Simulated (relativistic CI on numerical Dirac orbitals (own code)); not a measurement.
**Slater and spin-orbit integrals, Ts LXVI**

Calculated at this level of theory: Dirac-Coulomb-Breit CI, KLI orbitals optimised for each configuration, model QED, unscaled Slater integrals (own radial code, finite nucleus).

Slater integrals F^k, G^k are unscaled and averaged over j, outside the closed core [Ar] 3d10 4p6 4d10; ζ comes from projecting the Hamiltonian with its Breit term on Σ l·s of the shell.

- 4s2 4f6: F^2(4f,4f) = 499820, F^4(4f,4f) = 328630, F^6(4f,4f) = 241280, ζ(4f) = 125280 cm⁻¹; <r>(4f) = 0.214, <r^2>(4f) = 0.05186 (bohr units).
- 4s2 4f5 5s: F^2(4f,4f) = 502020, F^4(4f,4f) = 330150, F^6(4f,4f) = 242430, ζ(4f) = 126600, G^3(4f,5s) = 73167 cm⁻¹; <r>(4f) = 0.2132, <r^2>(4f) = 0.05146, <r>(5s) = 0.3629, <r^2>(5s) = 0.1476 (bohr units).
- 4s2 4f4 5s2: F^2(4f,4f) = 504320, F^4(4f,4f) = 331760, F^6(4f,4f) = 243640, ζ(4f) = 127930 cm⁻¹; <r>(4f) = 0.2124, <r^2>(4f) = 0.05104 (bohr units).

Averages of the first 7 configurations, taken without configuration mixing, which lowers the lowest level and can move excited configurations by several eV; other configurations of the list can lie among them:

```csv
Configuration,Parity,States,Average energy above the lowest level (eV)
4s2 4f6,even,3003,204.7
4s2 4f5 5s,odd,4004,901.9
4s2 4f4 5s2,even,1001,1619.0
4s 4f7,odd,6864,2630.3
4s2 4f5 6s,odd,4004,2257.6
4f8,even,3003,5061.6
4f6 5s2,even,3003,6482.9
```

Cost: the calculation behind this took 1.5 s of wall time on one thread (processor not recorded).
